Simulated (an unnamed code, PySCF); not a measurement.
C2H3ClF2Si, SMILES C(/[Si@H](F)Cl)=C/F. Atoms are numbered in the order given.

```xyz
9

F     -2.3988    -1.1192    -0.7577
C     -2.3062    -0.0391     0.0068
C     -1.1480     0.3988     0.4984
Si     0.4848    -0.3998     0.1797
F      0.9450    -1.2518     1.4780
Cl     1.8806     1.0880    -0.0750
H     -3.2841     0.4269     0.1713
H     -1.1962     1.2993     1.1181
H      0.5070    -1.3043    -0.9881
```
Charge 0, spin multiplicity 1.

The structure is a stationary point at PBE0-D3(BJ)/def2-SVP. The structure was generated by enumeration; whether it is a known compound was not checked. Other conformers were not sampled.

Two levels are set side by side: PBE-D3(BJ)/def2-SVP (unnamed code) and PBE0-D3(BJ)/def2-SVP (unnamed code). Each level has its own optimised geometry; the coordinates shown are those of the second. Frequencies come from the Hessian of PySCF at each geometry. Differences are taken from unrounded values.

| quantity | PBE0-D3(BJ) |
|---|---|
| mean bond length (Å) | 1.481 |
| bond F1–C2 (Å) | 1.327 |
| bond C2–C3 (Å) | 1.332 |
| bond C3–Si4 (Å) | 1.845 |
| bond Si4–F5 (Å) | 1.620 |
| bond Si4–Cl6 (Å) | 2.056 |
| bond C2–H7 (Å) | 1.096 |
| bond C3–H8 (Å) | 1.094 |
| bond Si4–H9 (Å) | 1.477 |
| highest harmonic wavenumber (cm⁻¹) | 3224 |
| mean harmonic wavenumber (cm⁻¹) | 1034 |
| zero-point energy (kcal/mol) | 31.03 |

**Question.** What does PBE-D3(BJ) give, and how far is it from PBE0-D3(BJ)? (Estimate from the structure and the level; the computed values follow.)

**Answer.** 
| quantity | PBE-D3(BJ) | PBE-D3(BJ) minus PBE0-D3(BJ) |
|---|---|---|
| mean bond length (Å) | 1.493 | 0.012 |
| bond F1–C2 (Å) | 1.342 | 0.015 |
| bond C2–C3 (Å) | 1.344 | 0.011 |
| bond C3–Si4 (Å) | 1.855 | 0.010 |
| bond Si4–F5 (Å) | 1.636 | 0.016 |
| bond Si4–Cl6 (Å) | 2.071 | 0.015 |
| bond C2–H7 (Å) | 1.105 | 0.009 |
| bond C3–H8 (Å) | 1.102 | 0.008 |
| bond Si4–H9 (Å) | 1.490 | 0.013 |
| highest harmonic wavenumber (cm⁻¹) | 3131 | -93 |
| mean harmonic wavenumber (cm⁻¹) | 995 | -39 |
| zero-point energy (kcal/mol) | 29.87 | -1.16 |

Exact exchange shortens and stiffens bonds; PBE has none. Differences between two approximate levels are no errors against the true value.
